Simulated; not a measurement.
Values are calculated unless marked as measured or tabulated.
Ionisation of neutral radon, [Rn], to Rn+, [Hg] 6p5, under several functionals. Scalar-relativistic Kohn-Sham, spin-polarised, spherical densities, point nucleus; open shells are filled with parallel spins first (spin-orbit coupling, left out, can overturn this in heavy ions); a radial shooting solver on a logarithmic mesh with Libxc functionals.

\begin{tabular}{lrrrrrr}
functional & E(Rn) (hartree) & Exc (hartree) & IE (eV) & -e(HOMO) (eV) & <r> HOMO (bohr) & IE error (eV) \\ \hline
exchange-only B88 & -23553.0545 & -415.9473 & 10.587 & 6.789 & 2.507 & -0.161 \\
SOGGA & -23549.8672 & -412.8566 & 11.533 & 7.657 & 2.474 & +0.784 \\
revPBE & -23557.0518 & -420.0203 & 11.532 & 7.668 & 2.477 & +0.783 \\
BP86 & -23559.1089 & -422.0584 & 11.716 & 7.831 & 2.477 & +0.967 \\
LDA (Slater exchange, VWN5 correlation) & -23544.3997 & -407.4399 & 11.807 & 7.892 & 2.476 & +1.059 \\
XLYP & -23558.9253 & -421.8502 & 11.452 & 7.564 & 2.492 & +0.703 \\
\end{tabular}

NIST Atomic Spectra Database: 10.749 eV (measured). Closest: exchange-only B88. The Delta-SCF values span 1.22 eV, the total energies 14.71 hartree. The highest occupied level is 6p. Open shells are spherical and high-spin; term and fine-structure splittings are not resolved. Spin-orbit splitting is averaged out at the scalar-relativistic level.

Cost: 12 timed runs behind this took 0.47 to 0.79 s of wall time each (median 0.49 s), on one thread (processor not recorded).
